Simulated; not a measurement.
Isomers of CH$_{6}$BFSi, relaxed with PBE0-D4/def2-TZVP; electronic energies, one conformer each and not always the lowest. Functionals use def2-TZVPP; CBS adds triple-zeta CCSD(T) − MP2 to the MP2 limit of def2-TZVPP and def2-QZVPP.

Task: Order them by energy at frozen-core CCSD(T)/CBS, lowest first. (An estimate is asked.)
A. `BC(F)[SiH3]`
B. `CB(F)[SiH3]`
C. `B[SiH2]CF`
D. `FBC[SiH3]`
E. `BC[SiH2]F`

Result: D (0.0 kcal/mol), E (2.8 kcal/mol), B (8.3 kcal/mol), A (64.0 kcal/mol), C (73.8 kcal/mol).

Task: How do B3LYP, PBE-D4, HF/CBS(def2), PBE0-D4 place them (kcal/mol, against `FBC[SiH3]`)? (Best estimate.)

Result: the program gave:
```csv
isomer,B3LYP,PBE-D4,HF/CBS(def2),PBE0-D4
`BC[SiH2]F`,4.1,5.9,1.8,5.1
`BC(F)[SiH3]`,62.0,60.0,65.2,62.0
`CB(F)[SiH3]`,7.0,5.6,9.4,6.7
`B[SiH2]CF`,72.0,71.0,72.7,72.4
```

B3LYP here is the variant with VWN-RPA as its local correlation; programs differ in this.

Wall times of runs on species here: PBE0-D4/def2-TZVP vibrational analysis (5 runs), 1.7 to 2.5 min each. They ran on 2 threads of Arm Neoverse V1 or Arm Neoverse V2 (where recorded). Some shared hosts; development build.
